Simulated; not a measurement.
CH3FGeOS can be A, `[F][GeH]1[O]C[S]1`, or B, `F[C]1(S)[O][GeH2]1`.

Calculated with an electronic-structure code (gas phase, PBE0-D4/def2-TZVP geometries, no zero-point term in ΔE). CBS: MP2 limit from def2 TZ/QZ plus the TZ coupled-cluster correction, frozen cores. DFT in def2-TZVPP. B3LYP here is the variant with VWN-RPA as its local correlation; programs differ in this. For Ge outer-core shells are correlated without core-valence functions, which leaves a few kJ/mol of doubt a bond. Scalar relativity is left out up to krypton. Each species was taken in one conformer, which may not be the lowest.

Task: Which isomer does CCSD(T)/CBS put lower? Give the gap. (Best estimate.)

Result: Computed: A, by 68.9 kcal/mol.

Task: Give E(B) − E(A) in kcal/mol with PBE-D4, r2SCAN-D4, B3LYP, HF/def2-TZVPP, MP2/def2-TZVPP, PBE0-D4, ωB97M-V. (An estimate is asked.)

Result: Computed: PBE-D4 60.9, r2SCAN-D4 64.6, B3LYP 65.4, HF/def2-TZVPP 78.7, MP2/def2-TZVPP 71.6, PBE0-D4 66.4, ωB97M-V 68.0. None reverses the order clearly.

Largest T1 diagnostic: 0.015.

From PBE to PBE0 (25 % exact exchange), in def2-TZVPP and without D4, E(B) − E(A) moves by +5.5 kcal/mol. In def2-TZVPP, CCSD(T) changes the Hartree–Fock value by −9.3 kcal/mol (the triples alone add −1.8 kcal/mol) and MP2 changes it by −7.0 kcal/mol.

Wall-clock times of runs on species here (8 atoms): PBE-D4/def2-TZVPP single point (2 runs), 2.2 to 2.3 s each; r2SCAN-D4/def2-TZVPP single point (2 runs), 4.6 to 4.7 s each; wB97M-V/def2-TZVPP single point (2 runs), 11 s each; CCSD(T)/def2-TZVPP single point (2 runs), 2.4 min each. They ran on 4 threads of Arm Neoverse V1. The hosts were shared, so the times are rough. The program was a development build.
